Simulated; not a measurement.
A set of 12 reactions (ligand exchange), with CCSD(T)/CBS values in kJ/mol:

```
                                                                               reaction      ΔE
                 `[CH3][Zn][CH2][CH2][GeH3]` + CH₃OH → `C[O][Zn][CH3]` + `C[CH2][GeH3]`   -68.1
                                        `C=C(F)BCl` + `CC(=O)O` → `CC(=O)OBCl` + `C=CF`   -78.4
                                   `[F][Ga]([F])[Br]` + NH₃ → `[NH2][Ga]([F])[F]` + HBr    72.0
                                   `C[CH]([AlH2])CCl` + `OCS` → `[AlH2][O]CS` + `CCCCl`  -184.9
                                  `OCO[SiH2]O` + `O[SiH2]F` → `O[SiH2]O[SiH2]F` + `OCO`   -17.8
                                   `CB[SiH](O)I` + `O=C(O)O` → `CBOC(=O)O` + `O[SiH2]I`  -125.6
                                         `FC[O][SnH3]` + `NCF` → `FC[NH][SnH3]` + `OCF`    30.9
                                  `F[CH2][AlH][SiH3]` + PH₃ → `[SiH3][AlH][PH2]` + `CF`   -76.9
`C=C[Si](F)(F)[SiH3]` + `[OH][Zn][O][SiH3]` → `[SiH3][O][Zn][O][SiH3]` + `C=C[SiH](F)F`  -117.2
                         `O=COC(F)[SiH3]` + `[SH][SnH3]` → `[SiH3][S][SnH3]` + `O=COCF`   -95.0
                              `N[SiH](F)P` + `[PH2][GaH2]` → `P[PH][GaH2]` + `N[SiH2]F`    15.5
                                 `C[SiH](F)N[SiH2]F` + HCl → `C[SiH](F)Cl` + `N[SiH2]F`   -31.2
```

Gas-phase electronic energies from the program, PBE0-D4/def2-TZVP geometries. CCSD(T)/CBS adds triple-zeta CCSD(T) − MP2 to the extrapolated MP2 energy (def2 sets, frozen cores). This one scheme is used for every species. DFT in def2-TZVPP. B3LYP here is the variant with VWN-RPA as its local correlation; programs differ in this. def2 core potentials past Kr. For Br, Ga, Ge, I, Sn outer-core shells are correlated without core-valence functions, which leaves a few kJ/mol of doubt a bond. Scalar relativity is left out up to krypton. One conformer a species, not always the lowest. Close contacts that the SMILES don't draw, and that count in the energies: S···Al 2.54 Å in `[AlH2][O]CS`.

Task: Give the mean, mean absolute and largest difference (level minus CCSD(T)/CBS, kJ/mol) for: B3LYP-D4, ωB97X-V, B2PLYP, PBE, r2SCAN, PBE0, B3LYP, HF/def2-TZVPP, MP2/def2-TZVPP, SCS-MP2/def2-TZVPP, CCSD/def2-TZVPP, CCSD(T)/def2-TZVPP, HF/CBS(def2), CCSD/CBS(def2). (An estimate is asked.)

Result: the program gave:
```tsv
level	mean	mean absolute	largest
B3LYP-D4	2.5	3.6	8.0
ωB97X-V	2.1	3.6	9.1
B2PLYP	-0.4	3.9	-8.1
PBE	6.0	7.6	32.1
r2SCAN	1.3	5.2	-10.8
PBE0	3.1	5.2	18.4
B3LYP	1.3	5.5	12.1
HF/def2-TZVPP	-5.6	12.9	-34.3
MP2/def2-TZVPP	-2.0	3.0	-8.8
SCS-MP2/def2-TZVPP	-2.5	3.2	-14.2
CCSD/def2-TZVPP	-0.2	3.1	8.5
CCSD(T)/def2-TZVPP	0.4	1.9	4.0
HF/CBS(def2)	-6.5	13.8	-36.8
CCSD/CBS(def2)	-0.6	2.0	-4.7
```

The largest T1 diagnostic in the set is 0.016, for `[OH][Zn][O][SiH3]` (customary mark 0.02).

CCSD(T)/CBS is a level of theory with its own doubt, and the functionals carry their triple-zeta basis error, so these figures describe this set and don't rank the functionals.

Wall times of runs on species here (2 to 15 atoms): PBE0-D4/def2-TZVPP single point (47 runs), 0.2 to 14 s each on 2 to 4 threads, plus one NVIDIA H100 GPU for 4 of the runs; B3LYP-D4/def2-TZVPP single point (47 runs), 0.25 to 15 s each on 2 to 4 threads, plus one NVIDIA H100 GPU for 4 of the runs; wB97X-V/def2-TZVPP single point (47 runs), 0.6 to 22 s each on 2 to 4 threads, plus one NVIDIA H100 GPU for 4 of the runs; PBE0-D4/def2-TZVP relaxation (47 runs), 0.65 s to 1.9 min each on 2 to 4 threads, plus one NVIDIA H100 GPU for 6 of the runs; CCSD(T)/def2-TZVPP single point (43 runs), 0.25 s to 7.6 min each on 2 to 4 threads, plus one NVIDIA H100 GPU for 3 of the runs; PBE0-D4/def2-TZVP vibrational analysis (38 runs), 1.5 s to 3.9 min each on 2 to 4 threads, plus one NVIDIA H100 GPU for 4 of the runs. They ran on various AMD EPYC, Arm Neoverse and Intel Xeon processors (where recorded). Some hosts and some GPUs were shared, so the times are rough. The program was a development build.
